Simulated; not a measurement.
Reactions of `O[SiH2][SiH2][ZnH]`.

Program: an electronic-structure code. Geometries: PBE0-D4/def2-TZVP. ΔE: electronic, gas phase. CCSD(T)/CBS is the MP2 limit (def2-TZVPP, def2-QZVPP) plus CCSD(T) − MP2 in def2-TZVPP, frozen cores. This one scheme is used for every species. Functionals use def2-TZVPP. B3LYP here is the variant with VWN-RPA as its local correlation; programs differ in this. For Br, Se outer-core shells are correlated without core-valence functions, which leaves a few kJ/mol of doubt a bond. Scalar relativity is left out up to krypton. Each species was taken in one conformer, which may not be the lowest.

```json
{"reaction": "`O[SiH2][SiH2][ZnH]` + silanol → `O[SiH2][SiH2]O[SiH3]` + `[ZnH2]`", "B3LYP-D4 (eV)": "-0.73", "PBE-D4 (eV)": "-0.47", "B2PLYP (eV)": "-0.69"}
{"reaction": "`O[SiH2][SiH2][ZnH]` + HBr → `O[SiH2][SiH2]Br` + `[ZnH2]`", "B3LYP-D4 (eV)": "-0.65", "PBE-D4 (eV)": "-0.54", "B2PLYP (eV)": "-0.66"}
{"reaction": "`O[SiH2][SiH2][ZnH]` + HCl → `Cl[SiH2][ZnH]` + silanol", "B3LYP-D4 (eV)": "-0.89", "PBE-D4 (eV)": "-0.71", "B2PLYP (eV)": "-0.95"}
{"reaction": "`O[SiH2][SiH2][ZnH]` + `O=CO` → `O=CO[SiH2][SiH2]O` + `[ZnH2]`", "B3LYP-D4 (eV)": "-0.63", "PBE-D4 (eV)": "-0.41", "B2PLYP (eV)": "-0.61"}
{"reaction": "`O[SiH2][SiH2][ZnH]` + `CB(C)CO` → `OC[SiH2][SiH2]O` + `C[B](C)[ZnH]`", "B3LYP-D4 (eV)": "0.91", "PBE-D4 (eV)": "0.95", "B2PLYP (eV)": "0.91"}
{"reaction": "`O[SiH2][SiH2][ZnH]` + silanol → `[SiH3][O][ZnH]` + `O[SiH2][SiH3]`", "B3LYP-D4 (eV)": "-0.47", "PBE-D4 (eV)": "-0.30", "B2PLYP (eV)": "-0.55"}
{"reaction": "`O[SiH2][SiH2][ZnH]` + `OC[SeH]` → `O[SiH2][SiH2][SeH]` + `O[CH2][ZnH]`", "B3LYP-D4 (eV)": "-0.29", "PBE-D4 (eV)": "-0.25", "B2PLYP (eV)": "-0.29"}
{"reaction": "`O[SiH2][SiH2][ZnH]` + HBr → `[ZnH][Br]` + `O[SiH2][SiH3]`", "B3LYP-D4 (eV)": "-1.31", "PBE-D4 (eV)": "-1.15", "B2PLYP (eV)": "-1.38"}
{"reaction": "`O[SiH2][SiH2][ZnH]` + `[AlH3]` → `[AlH2][SiH2][ZnH]` + silanol", "B3LYP-D4 (eV)": "-0.18", "PBE-D4 (eV)": "-0.20", "B2PLYP (eV)": "-0.22"}
{"reaction": "`O[SiH2][SiH2][ZnH]` + CH₃OH → `C[O][ZnH]` + `O[SiH2][SiH3]`", "B3LYP-D4 (eV)": "-0.12", "PBE-D4 (eV)": "0.01", "B2PLYP (eV)": "-0.19"}
```

Q: Give the CCSD(T)/CBS values in the same order. (Best estimate.)

A: Computed: -0.65, -0.65, -0.89, -0.59, 0.91, -0.51, -0.33, -1.37, -0.22, -0.12 eV.

Largest T1 diagnostic: 0.017, for `C[O][ZnH]`.

Wall-clock times of runs on species here (2 to 14 atoms): PBE-D4/def2-TZVPP single point (23 runs), 0.25 to 4.4 s each on 2 to 4 threads, plus one NVIDIA H100 GPU for one of the runs; B3LYP-D4/def2-TZVPP single point (23 runs), 0.25 to 8.5 s each on 2 to 4 threads, plus one NVIDIA H100 GPU for one of the runs; MP2/def2-QZVPP single point (9 runs), 3.3 to 49 s each on 2 to 4 threads, plus one NVIDIA H100 GPU for one of the runs; PBE0-D4/def2-TZVP vibrational analysis (19 runs), 1.5 s to 4 min each on 2 to 4 threads. They ran on various AMD EPYC, Arm Neoverse and Intel Xeon processors (where recorded). Some hosts and some GPUs were shared, so the times are rough. The program was a development build.
